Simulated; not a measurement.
All-electron atom: Os2+ in [Xe] 4f14 5d6. Calculated with a radial shooting solver on a logarithmic mesh with Libxc functionals: scalar-relativistic Kohn-Sham, exchange-only B88, spin-polarised, spherical densities, point nucleus; open shells are filled with parallel spins first (spin-orbit coupling, left out, can overturn this in heavy ions).

Unscreened Slater integrals over Kohn-Sham orbitals (cm^-1). They are taken over the spin-up orbitals.

\begin{tabular}{lr}
integral & value \\ \hline
F0(5d,5d) & 116770 \\
F2(5d,5d) & 60264 \\
F4(5d,5d) & 39650 \\
F0(5d,4f) & 151900 \\
F2(5d,4f) & 34075 \\
F4(5d,4f) & 15736 \\
G1(5d,4f) & 11975 \\
G3(5d,4f) & 10782 \\
G5(5d,4f) & 8493.0 \\
F0(5d,5p) & 135340 \\
F2(5d,5p) & 65377 \\
G1(5d,5p) & 77339 \\
G3(5d,5p) & 47646 \\
F0(4f,4f) & 361410 \\
F2(4f,4f) & 176620 \\
F4(4f,4f) & 111840 \\
F6(4f,4f) & 80760 \\
F0(4f,5p) & 206960 \\
F2(4f,5p) & 64924 \\
G2(4f,5p) & 26853 \\
G4(4f,5p) & 22079 \\
F0(5p,5p) & 168380 \\
F2(5p,5p) & 90709 \\
\end{tabular}

Derived for the open shells (J is the average intra-shell exchange parameter used in DFT+U). 5d: Racah B = F2/49 - 5 F4/441 = 780.3 cm^-1, C = 35 F4/441 = 3147 cm^-1, C/B = 4.03, F4/F2 = 0.658, J = (F2 + F4)/14 = 7137 cm^-1.

The run behind this took 0.27 s of wall time on one thread (processor not recorded).
